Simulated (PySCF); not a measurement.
# Frontier levels across methods

Compound: CH6O2SeSi.
Z-matrix (Å and degrees, PBE0-D3(BJ)/def2-SVP geometry), rows numbered from 1:
```
C 
O   1  1.4019
Si  2  1.6515  1  126.20
O   3  1.6468  2  109.29  1   177.04
Se  3  2.2852  2  104.82  1   -61.86
H   1  1.1046  2  111.99  3    60.31
H   1  1.1048  2  111.86  3   -61.05
H   1  1.1000  2  108.60  3   179.79
H   3  1.4840  2  112.88  1    59.63
H   4  0.9627  3  116.21  2    68.38
H   5  1.4710  3   92.60  2   169.34
```

Basis pcSseg-2 throughout (PySCF), one geometry. Geometry: PBE0-D3(BJ)/def2-SVP, one conformer, isolated molecule. The calculation is non-relativistic, for selenium too.

Q: How do the orbital energies, the gap and the dipole change with the method?

A: 
| method | kind | HOMO (eV) | LUMO (eV) | gap (eV) | μ (D) | SCF cycles |
| --- | --- | --- | --- | --- | --- | --- |
| BLYP | GGA | -5.90 | -0.94 | 4.96 | 0.79 | 14 |
| B97-D | GGA | -6.02 | -0.91 | 5.11 | 0.73 | 14 |
| OPBE | GGA | -6.06 | -0.80 | 5.26 | 0.64 | 14 |
| PBE | GGA | -6.07 | -1.00 | 5.07 | 0.73 | 14 |
| KT3 | GGA | -6.12 | -1.04 | 5.08 | 0.73 | 14 |
| KT2 | GGA | -6.15 | -1.07 | 5.07 | 0.73 | 14 |
| BP86 | GGA | -6.17 | -1.04 | 5.13 | 0.73 | 14 |
| LDA | LDA | -6.22 | -1.17 | 5.05 | 0.74 | 14 |
| B97-2 | global hybrid | -6.98 | -0.17 | 6.81 | 0.77 | 12 |
| B3LYP | global hybrid | -6.99 | -0.43 | 6.56 | 0.83 | 12 |
| PBE0 | global hybrid | -7.24 | -0.16 | 7.08 | 0.77 | 12 |
| mPW1PW91 | global hybrid | -7.25 | -0.15 | 7.10 | 0.78 | 12 |
| BHandHLYP | global hybrid | -8.24 | 0.60 | 8.83 | 0.88 | 11 |
| CAM-B3LYP | range-separated hybrid | -8.52 | 0.74 | 9.26 | 0.85 | 12 |
| wB97X-D | range-separated hybrid | -9.04 | 1.59 | 10.63 | 0.81 | 12 |
| HF | Hartree–Fock | -9.83 | 2.53 | 12.36 | 0.89 | 11 |
| LC-wPBE | range-separated hybrid | -9.89 | 1.94 | 11.83 | 0.81 | 13 |

The HOMO spans 4.00 eV, from BLYP down to LC-wPBE, and the gap runs from 4.96 eV (BLYP) to 12.36 eV (HF). Over the methods BLYP (0 %), B97-D (0 %), OPBE (0 %), PBE (0 %), KT3 (0 %), KT2 (0 %), BP86 (0 %), LDA (0 %), B97-2 (21 %), B3LYP (20 %), PBE0 (25 %), mPW1PW91 (25 %), BHandHLYP (50 %), HF (100 %), a straight line through the gap against the share of exact exchange rises by 0.73 eV for each 10 % (correlation coefficient 0.999). The dipole ranges from 0.64 D (OPBE) to 0.89 D (HF). This basis has no diffuse functions.

Timing: 17 timed runs behind this (inputs of 11 atoms) needed 34 to 70 s of wall time each (median 53 s), on one thread of Arm Neoverse V1. Of these: HF/pcSseg-2 NMR shielding, 34 s; mPW1PW91/pcSseg-2 NMR shielding, 41 s; LDA/pcSseg-2 NMR shielding, 48 s; PBE/pcSseg-2 NMR shielding, 54 s; wB97X-D/pcSseg-2 NMR shielding, 58 s; LC-wPBE/pcSseg-2 NMR shielding, 70 s. Each time covers all that its run computed. The hosts were shared with other jobs.
